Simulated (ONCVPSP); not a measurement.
## PBE ONCV dataset for tin (Sn), fully relativistic all-electron reference.

* Element: tin
* Generator: ONCVPSP 4.0.1
* Type: optimised norm-conserving Vanderbilt (ONCV)
* Functional: PBE
* Relativity: fully relativistic
* Frozen core: [Kr] 4d10
* Valence charge: 4
* Reference configuration: 5s2 5p2
* Partial waves: 5s: rc 1.85 bohr, ncon 5, nbas 8, qcut 3.5 1/bohr, 2 projectors, debl 1.9 Ha; 5p: rc 2.55 bohr, ncon 5, nbas 8, qcut 3.9 1/bohr, 1 projector; d scattering state at 0.15 Ha: rc 2.35 bohr, ncon 4, nbas 9, qcut 4.2 1/bohr, 2 projectors, debl 2 Ha
* Local potential: polynomial inside 1.65 bohr (lpopt 5, dvloc0 0 Ha)
* Core correction: Teter function, fcfact 1.75, rcfact 1.1

Open shells are filled in proportion to 2j + 1.

Estimate the cutoffs (Ha) at which the residual kinetic energy of the hardest occupied pseudo-wave falls to 1 and 0.1 mHa per electron.

36 Ha and 47 Ha.

Does the potential have ghost states?

Ghosts flagged at negative energy: d5/2 at -0.66 eV, s at -6.4 eV; GHOST(+) flagged for p3/2 at 28.4 eV, p1/2 at 31.1 eV, s at 550.2 eV. A true bound ghost makes a file unfit for plane-wave use.

Which valence shell sets the plane-wave cutoff?

5s: 36 Ha for 1 mHa per electron, against 6 Ha for 5p.

Its largest configuration-test error is +5.7 meV (5s2 5p1). 3 of 4 tests not solved or not reliable.

Run time: the ONCVPSP run behind this needed 6.5 s of wall time on one thread (processor not recorded).
